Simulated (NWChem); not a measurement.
```csv
,SMILES,formula,geometry optimised at
A,CC(C)(F)F,C3H6F2,PBE0/def2-SVP
B,C(/Cl)=C(\F)C#C,C4H2ClF,PBE0/def2-SVP
C,C1=CSCC1,C4H6S,PBE0/def2-SVP
D,O=C1C[Si@@H](Cl)O1,C2H3ClO2Si,PBE-D3(BJ)/def2-SVP
```

**Question.** Rank by dipole moment, lowest first, as NWChem gives it at B3LYP/6-31G*. Flexible species stand in one conformer each, which need not be the lowest.

**Answer.** B (0.63 D), C (1.66 D), A (1.98 D), D (3.69 D)
